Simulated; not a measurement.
Task: Spin polarisation of the 4f9 shell in the dysprosium ion Dy3+. Start: [Xe] 4f(up 4.5, down 4.5); electrons of 4f are moved from spin down to spin up, other shells keep equal spins. Calculated with a radial shooting solver on a logarithmic mesh with Libxc functionals: non-relativistic Kohn-Sham, BLYP, spin-polarised, spherical densities, point nucleus. Estimate the energy gained and the exchange splitting at a moment of 5 Bohr magnetons.

Result: At moment 5 the spin-polarisation energy is -5.102 eV and the 4f exchange splitting 4.071 eV, that is 0.814 eV per Bohr magneton; E = -I m^2/4 would give I = 0.816 eV.

Time and hardware: two timed runs behind this needed 0.22 s of wall time each, on one thread (processor not recorded).
